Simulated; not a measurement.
Reactions of `[OH][Al]([SH])[AlH][F]`.

Calculated with an electronic-structure code (gas phase, PBE0-D4/def2-TZVP geometries, no zero-point term in ΔE). CCSD(T)/CBS is the MP2 limit (def2-TZVPP, def2-QZVPP) plus CCSD(T) − MP2 in def2-TZVPP, frozen cores. This one scheme is used for every species, atoms too. DFT in def2-TZVPP. No spin–orbit coupling; open shells (•) take unrestricted orbitals. Spin–orbit coupling would lower the free atoms: a little for Al, F, O, S. Each species was taken in one conformer, which may not be the lowest.

| reaction | CCSD(T)/CBS(def2) (eV) |
| --- | --- |
| `[OH][Al]([SH])[AlH][F]` + H₂S → `[OH][Al]([SH])[SH]` + `[F][AlH2]` | -1.00 |
| `[OH][Al]([SH])[AlH][F]` + H₂ → `[OH][AlH][SH]` + `[F][AlH2]` | -0.04 |
| `[OH][Al]([SH])[AlH][F]` + HCl → `[OH][Al]([SH])[Cl]` + `[F][AlH2]` | ? |
| `[OH][Al]([SH])[AlH][F]` → 2 Al• + F• + 3 H• + O• + S• | 27.90 |
| `[OH][Al]([SH])[AlH][F]` + `N[SiH3]` → `[F][AlH][NH][SiH3]` + `[OH][AlH][SH]` | -1.00 |
| `[OH][Al]([SH])[AlH][F]` + CH₃SH → `[F][AlH][CH2]S` + `[OH][AlH][SH]` | 0.17 |
| `[OH][Al]([SH])[AlH][F]` + H–F → `[OH][Al]([F])[SH]` + `[F][AlH2]` | -1.72 |
| `[OH][Al]([SH])[AlH][F]` + silanol → `[OH][Al]([SH])[O][SiH3]` + `[F][AlH2]` | -1.51 |
| `[OH][Al]([SH])[AlH][F]` + `N=C=O` → `O=C=[N][AlH][F]` + `[OH][AlH][SH]` | ? |
| `[OH][Al]([SH])[AlH][F]` + `OBF` → `O[B](F)[AlH][F]` + `[OH][AlH][SH]` | ? |

Q: Fill in the missing values. (Estimate.)

A: Computed: `[OH][Al]([SH])[AlH][F]` + HCl → `[OH][Al]([SH])[Cl]` + `[F][AlH2]`: -1.55 eV; `[OH][Al]([SH])[AlH][F]` + `N=C=O` → `O=C=[N][AlH][F]` + `[OH][AlH][SH]`: -1.40 eV; `[OH][Al]([SH])[AlH][F]` + `OBF` → `O[B](F)[AlH][F]` + `[OH][AlH][SH]`: +0.49 eV.

Largest T1 diagnostic: 0.018, for Al•.

Wall times of runs on species here (2 to 10 atoms): PBE0-D4/def2-TZVPP single point (20 runs), 0.05 to 5.5 s each; PBE0-D4/def2-TZVP vibrational analysis (20 runs), 0.15 s to 2.9 min each. They ran on 2 to 4 threads of various AMD EPYC, Arm Neoverse and Intel Xeon processors (where recorded). Some hosts were shared with other jobs. The program was a development build.
